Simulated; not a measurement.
All-electron atom: No47+ in [Kr] 4d10 4f9. All-electron calculation, scalar-relativistic Kohn-Sham, r2SCAN, spin-polarised, spherical densities, finite nucleus; open shells are filled with parallel spins first (spin-orbit coupling, left out, can overturn this in heavy ions); meta-GGA in the generalised Kohn-Sham scheme; Fermi nuclear charge, rms radius 5.9 fm (estimated from 0.836 A^(1/3) + 0.57 fm). Program: a radial shooting solver on a logarithmic mesh with Libxc functionals.

Normalised radial functions P(r) = r R(r), r in bohr:

r          4s down    4d up
0.0007966   0.3717   0.0001
0.001013    0.4245   0.0001
0.001287    0.4803   0.0002
0.001637    0.5370   0.0004
0.002081    0.5911   0.0007
0.002645    0.6373   0.0014
0.003336    0.6673   0.0025
0.00424     0.6728   0.0046
0.00539     0.6394   0.0085
0.006853    0.5519   0.0157
0.008711    0.3958   0.0288
0.01107     0.1621   0.0519
0.01408    -0.1435   0.0921
0.0179     -0.4895   0.1595
0.02275    -0.8061   0.2678
0.02892    -0.9829   0.4314
0.03677    -0.8906   0.6577
0.04674    -0.4415   0.9323
0.05942     0.3110   1.1967
0.07554     1.0884   1.3318
0.09603     1.4234   1.1721
0.1221      0.9196   0.5847
0.154      -0.3065  -0.3530
0.1957     -1.6876  -1.4053
0.2488     -2.3347  -2.0621
0.3163     -1.9565  -2.0011
0.4021     -1.0724  -1.3647
0.5111     -0.3725  -0.6357
0.6498     -0.0754  -0.1881
0.826      -0.0079  -0.0318

4s down: eigenvalue -3901.5 eV, 3 radial nodes at r = 0.0127, 0.0542, 0.146 bohr, <r> = 0.263 bohr, 90 % of the charge inside 0.375 bohr. 4d up: eigenvalue -2897.7 eV, 1 radial node at r = 0.142 bohr, <r> = 0.288 bohr, 90 % of the charge inside 0.421 bohr.

Cost: the run behind this took 0.19 s of wall time on one thread (processor not recorded).
